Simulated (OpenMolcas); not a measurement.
# Cm6+: effect of the basis set

* Program: OpenMolcas 26.06
* Method: MS-CASPT2, IPEA 0.25 Eh, imaginary shift 0.1 Eh (closed shells correlated: 6s 6p)
* Active space: 4 electrons in 7 orbitals (5f)
* State averaging: 2S+1 = 5 even, 35 roots; 2S+1 = 3 even, 210 roots (159 in the spin-orbit step); 2S+1 = 1 even, 196 roots (105 in the spin-orbit step)
* Spin-orbit coupling: state interaction with AMFI integrals over the reference wave functions, term energies averaged over their components

A. ANO-RCC-VDZP [8s7p5d3f1g], DKH2, point nucleus; CASPT2 step roughly 2 core-minutes
B. ANO-RCC-VTZP [9s8p6d4f2g1h], DKH2, point nucleus; CASPT2 step of the order of 3 core-minutes
C. ANO-RCC-VQZP [10s9p7d5f3g2h], DKH2, point nucleus; CASPT2 step roughly 8 core-minutes

Energies in cm-1 above 5f4 5I4.

```json
{"Level": "5f4 5I4", "A": "0.0", "B": "0.0", "C": "0.0"}
{"Level": "5f4 5I5", "A": "7810", "B": "7760", "C": "7670"}
{"Level": "5f4 5I6", "A": "14240", "B": "14100", "C": "13960"}
{"Level": "5f4 5F1", "A": "17390", "B": "16640", "C": "16440"}
{"Level": "5f4 5I7 [64 %]", "A": "18940", "B": "18720", "C": "18540"}
{"Level": "5f4 5F3 [63 %]", "A": "20790", "B": "19960", "C": "19730"}
{"Level": "5f4 5G2 [55 %]", "A": "21770", "B": "20840", "C": "20650"}
{"Level": "5f4 5G3 [58 %]", "A": "23090", "B": "22140", "C": "21940"}
{"Level": "5f4 5S2 [53 %]", "A": "23350", "B": "22540", "C": "22380"}
{"Level": "5f4 3K6(1)", "A": "27380", "B": "26960", "C": "26720"}
{"Level": "5f4 5F4 [66 %]", "A": "28550", "B": "27620", "C": "27320"}
{"Level": "5f4 3L7 [51 %]", "A": "29660", "B": "29220", "C": "28990"}
{"Level": "5f4 5G4 [61 %]", "A": "33200", "B": "32200", "C": "31890"}
{"Level": "5f4 3G3(1) [55 %]", "A": "34200", "B": "33160", "C": "32830"}
{"Level": "5f4 3P1 [56 %]", "A": "36120", "B": "35030", "C": "34690"}
{"Level": "5f4 3I5 [53 %]", "A": "38590", "B": "37530", "C": "37240"}
{"Level": "5f4 3P0", "A": "39640", "B": "38480", "C": "38130"}
{"Level": "5f4 5G6 [62 %]", "A": "39700", "B": "38520", "C": "38190"}
{"Level": "5f4 3L8 [65 %]", "A": "41440", "B": "40750", "C": "40490"}
```

Among A to C the level of the table that moves most is 5f4 3P0, by 1500 cm-1 (lowest in C, highest in A). Moves below CASPT2's spread within the term are not significant.

CASPT2 breaks the degeneracy within a term, and the mean is taken; among the terms shown or strongly mixed into the levels shown the widest spread is 800 cm-1 (5f4 5I, C). Blocks of more than 70 roots (2S+1 = 3 even, 1 even) ran without multistate coupling. High states are left out of the spin-orbit mixing, so the order of close 5f levels may be wrong. The CASPT2 spread within a term exceeds the gap to the next term for 5f4 3K(1) and 5f4 5G, 5f4 3I and 5f4 5D, so the order of their levels is uncertain, and so are names and mixing where such terms share a J (figures for B; the like holds for C). The basis is small and was not contracted for so high a charge (holds for A). Only configurations of the active space appear. The table leaves out levels that lie high or whose names do not pair safely across all columns.

A share in square brackets marks a mixed level and gives the weight of the term that names it, the lowest over the columns. A number in round brackets counts repeated terms of one configuration in the order of the reference energies.

Hardware for the timed runs behind this: one thread of various Arm Neoverse and Intel Xeon processors. The hosts were shared with other jobs.
